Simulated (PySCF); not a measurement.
**NMR parameters of (MeGaNMe)3 ring**

(MeGaNMe)3 ring, C6H18Ga3N3, point group C1.

Geometry:
| atom | x (Å) | y (Å) | z (Å) |
| --- | --- | --- | --- |
| Ga1 | 0.051 | 0.891 | 1.652 |
| C2 | 0.198 | 1.833 | 3.372 |
| N3 | 0.570 | -0.867 | 1.485 |
| C4 | 1.054 | -1.572 | 2.663 |
| Ga5 | 0.517 | -1.785 | -0.113 |
| C6 | 1.137 | -3.644 | -0.266 |
| N7 | -0.110 | -0.868 | -1.580 |
| C8 | -0.188 | -1.567 | -2.853 |
| Ga9 | -0.646 | 0.894 | -1.514 |
| C10 | -1.233 | 1.837 | -3.135 |
| N11 | -0.558 | 1.729 | 0.127 |
| C12 | -1.002 | 3.112 | 0.218 |
| H13 | -0.099 | 1.181 | 4.206 |
| H14 | 1.241 | 2.142 | 3.546 |
| H15 | -0.431 | 2.734 | 3.396 |
| H16 | 0.358 | -2.358 | 3.012 |
| H17 | 1.201 | -0.890 | 3.518 |
| H18 | 2.028 | -2.066 | 2.494 |
| H19 | 0.384 | -4.268 | -0.773 |
| H20 | 2.062 | -3.692 | -0.862 |
| H21 | 1.343 | -4.081 | 0.721 |
| H22 | 0.517 | -2.416 | -2.905 |
| H23 | 0.059 | -0.913 | -3.709 |
| H24 | -1.193 | -1.985 | -3.058 |
| H25 | -1.793 | 1.163 | -3.801 |
| H26 | -1.870 | 2.699 | -2.892 |
| H27 | -0.360 | 2.209 | -3.695 |
| H28 | -2.098 | 3.208 | 0.350 |
| H29 | -0.540 | 3.643 | 1.068 |
| H30 | -0.744 | 3.697 | -0.683 |

GIAO calculations in PySCF 2.14 on the PBE0-D3(BJ)/def2-SVP structure: isolated species, non-relativistic, equivalent atoms averaged; basis pcSseg-1 (pcSseg-2 on Ga).

(1) Give the isotropic shieldings (ppm) with PBE0.

(2) And the chemical shifts, against references computed in the same way?

Answers

(1) 
```
                              atoms                        environment   PBE0
                        Ga1/Ga5/Ga9                Ga bonded to C, 2 N   1267
                          N3/N7/N11         nitrogen bonded to C, 2 Ga  168.7
                          C4/C8/C12            carbon bonded to N, 3 H  146.0
                          C2/C6/C10           carbon bonded to Ga, 3 H  200.8
H16/H17/H18/H22/H23/H24/H28/H29/H30   hydrogen on a carbon bonded to N  28.10
H13/H14/H15/H19/H20/H21/H25/H26/H27  hydrogen on a carbon bonded to Ga  31.13
                 HOMO–LUMO gap (eV)                                  –   6.31
```

(2) 
```tsv
atoms	nucleus, reference	PBE0
Ga1/Ga5/Ga9	71Ga, [Ga(H2O)6]3+	550
N3/N7/N11	15N, NH3	96.9
C4/C8/C12	13C, TMS	38.4
C2/C6/C10	13C, TMS	-16.4
H16/H17/H18/H22/H23/H24/H28/H29/H30	1H, TMS	3.16
H13/H14/H15/H19/H20/H21/H25/H26/H27	1H, TMS	0.13
```

Relativistic effects, spin–orbit coupling among them, are left out; they matter for Ga and for the light atoms bonded to it. Experimental scales use liquid or dissolved standards, which lie at an offset from isolated NH3 (liquid NH3: subtract about 20 ppm).

The PBE0/pcSseg-1 Ga:pcSseg-2 NMR shielding run behind this (30 atoms in its input) needed 5 min on 2 threads of Intel Xeon Platinum 8175M, with a peak memory of 4.4 GiB. The host was shared with other jobs, which can slow a run.
